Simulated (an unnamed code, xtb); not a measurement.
One start relaxed at several levels (xtb for GFN2-xTB, else the unnamed code in def2-TZVP; correlated levels with the program's default frozen cores; the unnamed code runs restricted): CH4F2Si (intended: SMILES C[SiH](F)F), torsions set: H5-C1-Si2-F3 = 0 deg.

```xyz
8

C      0.0705    -0.6332     0.7665
Si    -0.0818     0.5845    -0.6402
F      1.4518     0.9396    -1.2445
F     -1.0272    -0.0867    -1.8645
H      1.1398    -0.8819     0.9261
H     -0.3470    -0.1838     1.6909
H     -0.4912    -1.5570     0.5179
H     -0.7148     1.8185    -0.1520
```
Charge 0, spin multiplicity 1.

MP2 started from a stationary point reached with B3LYP (VWN5)/def2-TZVP. The start has about Cs symmetry, which a relaxation tends to keep; saddle points are then followed down their imaginary modes, and whether a run stops on one can hang on numerical noise. Bonds are judged by distance (1.2 times the sum of covalent radii, 1.32 for bridging hydrogen, 1.5 where pieces are held stiffly; atoms across a flat four-ring of two O, N, S or halogen bridges, and doubly bridged s-block atoms, are not joined).

```tsv
level	first stationary point	lowering from it (kcal/mol)	final structure	point group	C–Si bonds (Å)	F–Si bonds (Å)	C–H bonds (Å)	lowest mode (cm⁻¹)	rough cost (core-s, shared machine)
GFN2-xTB	first-order saddle, 87i cm⁻¹	0.4	same bonds	Cs	1.882	1.601	1.086 to 1.088	88	-
PBE	first-order saddle, 135i cm⁻¹	1.1	same bonds	Cs	1.852	1.610	1.099 to 1.100	136	200
B3LYP (VWN5)	first-order saddle, 139i cm⁻¹	1.1	same bonds	Cs	1.847	1.597	1.092	142	400
MP2	first-order saddle, 151i cm⁻¹	1.3	same bonds	Cs	1.842	1.594	1.091	151	1000 (from a pre-relaxed start)
```
